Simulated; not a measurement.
Species: Bh. Configuration: [Rn] 5f14 6d5 7s2 (the NIST ground configuration). Method: scalar-relativistic Kohn-Sham, OLYP, spin-unpolarised, spherical densities, point nucleus; computed with a radial shooting solver on a logarithmic mesh with Libxc functionals.

Radial electron density D(r) = 4 pi r^2 rho(r):

r (bohr)   D(r) (e/bohr)
0.0007769          40.87
0.001087           57.95
0.001533           80.48
0.002146           106.6
0.003003           133.8
0.004202           155.9
0.00588            165.0
0.008228           157.2
0.01161            141.7
0.01624            145.8
0.02273            184.6
0.0318             220.2
0.0445             199.2
0.06227            175.5
0.08714            213.4
0.1229             188.7
0.172              146.4
0.2407             166.1
0.3368             94.65
0.4713             64.69
0.6595             57.04
0.9303             30.31
1.302              15.07
1.822              6.417
2.549              2.803
3.567             0.9914
4.992             0.1973
7.041            0.01854
9.853          0.0006119

D(r) has 5 maxima, at r = 0.00593, 0.0334, 0.0967, 0.229, 0.527 bohr, and minima at 0.0133, 0.0594, 0.165, 0.446 bohr, inside which lie 1.79, 10.58, 30.22, 62.96 electrons.

Run time: the calculation behind this needed 0.22 s on one thread (processor not recorded).
